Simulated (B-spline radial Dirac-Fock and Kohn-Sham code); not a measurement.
# Auger decay of the 2p3/2 hole in Fr⁵⁺

System: Fr⁵⁺, [Xe] 4f14 5d10 6s2 6p2.

These are calculated numbers from an atomic code on a B-spline grid; the model is a relativistic independent-particle model: LDA orbitals of the hole state, radiative multipoles to third order, Auger rates from the Coulomb interaction with a continuum orbital, Dirac-Fock energies. Kinetic energies are configuration averages from the vacuum level; the two-hole energies are estimated from single-hole states.

| transition | kinetic energy (eV) | width (meV) | share (%) |
| --- | --- | --- | --- |
| L3-M1M3 | 6571.5 | 129 | 3.0 |
| L3-M2M3 | 6892.1 | 222 | 5.2 |
| L3-M3M3 | 7553.4 | 258 | 6.0 |
| L3-M3M4 | 8079.0 | 292 | 6.8 |
| L3-M3M5 | 8220.4 | 384 | 8.9 |
| L3-M4M5 | 8735.8 | 808 | 18.8 |
| L3-M5M5 | 8874.3 | 511 | 11.9 |
| L3-M4N5 | 11211.7 | 124 | 2.9 |
| L3-M5N4 | 11314.8 | 151 | 3.5 |
| L3-M5N5 | 11348.2 | 180 | 4.2 |

The listed channels hold 71 % of the non-radiative rate. Summed by principal shells, of 4.30 eV in all: LMM 65.2 %, LMN 26.7 %, LMO 4.4 %, LNN 2.5 %, LNO 0.9 %.
